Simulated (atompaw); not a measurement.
## europium PAW (atompaw): all-electron and pseudo phase curves

Eu (Z = 63), PAW, made with atompaw 4.2.0.5 (PBE, scalar-relativistic). Core [Kr] 4d10, reference 4f6.5 5s2 5p6 5d0.5 6s2 6p0. Waves: 5s (bound): rc 1.65 bohr; 6s (bound): rc 2.30 bohr; 5p (bound): rc 2.40 bohr; 6p (bound, empty): rc 2.95 bohr; 5d (bound): rc 2.95 bohr; 5d channel at 3.95 Ry: rc 2.65 bohr; 4f (bound): rc 1.15 bohr; 4f channel at 4.7 Ry: rc 1.15 bohr. Local part: vpsmatchnc scheme with l = 4 at 0 Ry, radius 2.55 bohr. Core correction: smooth core density matched at 2.10 bohr. Augmentation charge: sinc compensation charge, radius 2.70 bohr; PAW radius 2.95 bohr; waves and projectors: custom polynom2 7 10 vanderbiltortho.

The phase is arctan(r·u′/u) with u = r·R(r), unwrapped; energies in Ry, scanned from -5 to 5 Ry. A pole is an energy at which the radial function vanishes at the test radius. The pseudo phase is shifted by a multiple of π to meet the all-electron one at the reference energy, and phase errors are pseudo minus all-electron; the curves can meet again beyond the range given. Levels narrower than the energy grid can be missing from the lists of poles.

Task: For each channel, where are the poles, and over which energies does the pseudopotential scatter like the atom?

Result:

```
channel  radius (bohr)  reference energy (Ry)  poles, all-electron      poles, pseudo  unbroken range about the reference energy with phases within 0.05 rad  phase error 1 Ry above the reference energy (rad)
      s           2.95                  -0.28          -3.36, 2.48  -3.36, 2.07, 3.81                                                              below 2.1                                             -0.010
      p           2.95                  -0.09          -1.70, 3.77        -1.70, 1.47                                                              below 0.4                                             -0.715
      d           2.95                  -0.15                 0.62               0.65                                                              below 2.4                                             +0.012
      f           2.95                  -0.40          -0.36, 3.36        -0.36, 3.36                                                        the whole range                                             +0.000
```

A Bessel basis up to 400 Ry misses an occupied level by 0.28 Ry, so cutoffs and ghosts were not judged.

Phases in the s channel:

```csv
E (Ry),all-electron,pseudo
-5.00,1.397,1.397
-4.52,1.382,1.382
-4.04,1.355,1.355
-3.56,1.184,1.184
-3.08,-1.733,-1.734
-2.60,-1.786,-1.786
-2.12,-1.826,-1.827
-1.64,-1.879,-1.879
-1.16,-1.963,-1.963
-0.68,-2.130,-2.130
-0.20,-2.592,-2.592
0.28,-3.717,-3.723
0.76,-4.320,-4.330
1.24,-4.524,-4.539
1.72,-4.623,-4.648
2.20,-4.685,-4.739
2.68,-4.730,-4.991
3.16,-4.770,-7.703
3.64,-4.809,-7.832
4.12,-4.854,-7.884
4.60,-4.917,-7.923
```

Time and hardware: the atompaw run behind this needed 17 s of wall time on one thread (processor not recorded).
